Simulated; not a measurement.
Dynamic dipole polarisability and lines of the barium ion Ba2+, [Xe]. Method: scalar-relativistic Kohn-Sham, PBE, spin-unpolarised, spherical densities, finite nucleus; Fermi nuclear charge, rms radius of each element as measured or else 0.836 A^(1/3) + 0.57 fm; computed with a radial shooting solver on a logarithmic mesh with Libxc functionals. Time-dependent linear response with the Hartree and adiabatic LDA kernel, continuum included through the Sternheimer equations, no spin-orbit coupling, so fine structure and intercombination lines are absent. Lines are the poles of the dipole polarisability below minus the highest occupied eigenvalue, found on a grid refined at the orbital gaps; the lowest seven at most are given, and weak or close lines can be missed. The first line takes the name of the lowest orbital gap if no other gap lies below it; otherwise a line is named after a gap within 0.6 % of it, if that gap stands alone.

photon energy (eV)  alpha (bohr^3)
0                            10.73
0.507                        10.74
3.552                        11.00
6.596                        11.72
9.641                        13.13
12.685                       15.85
15.729                       22.22
18.774                      -27.71
21.818                      -172.3
24.863                      -9.265
27.907                      -227.5

Lines (eV, oscillator strength): 18.635 (66.53 nm, 5p-6s), f = 0.438; 21.393 (57.96 nm, unassigned), f = 4.36; 25.696 (48.25 nm, 5p-7s), f = 0.116; 26.565 (46.67 nm, unassigned), f = 0.673; 27.904 (44.43 nm, unassigned), f = 0.0460; 28.281 (43.84 nm, unassigned), f = 0.237; 28.946 (42.83 nm, unassigned), f = 0.0231. Higher lines, where found, are left out when the end of the mesh affects them. Those listed give 85 % of the static polarisability (sum of f/w^2). Orbital energy gaps for comparison: 5p-5d 17.998 eV; 5p-6s 18.567 eV; 5p-7s 25.674 eV; 5p-6d 25.993 eV; 5p-8s 27.895 eV. At laser wavelengths: 1550 nm 10.74, 1064 nm 10.76, 780 nm 10.78, 532 nm 10.84, 355 nm 10.99, 266 nm 11.20, 193 nm 11.66 bohr^3.

Time and hardware: the run behind this took 5.1 s (wall time) on one thread (processor not recorded).
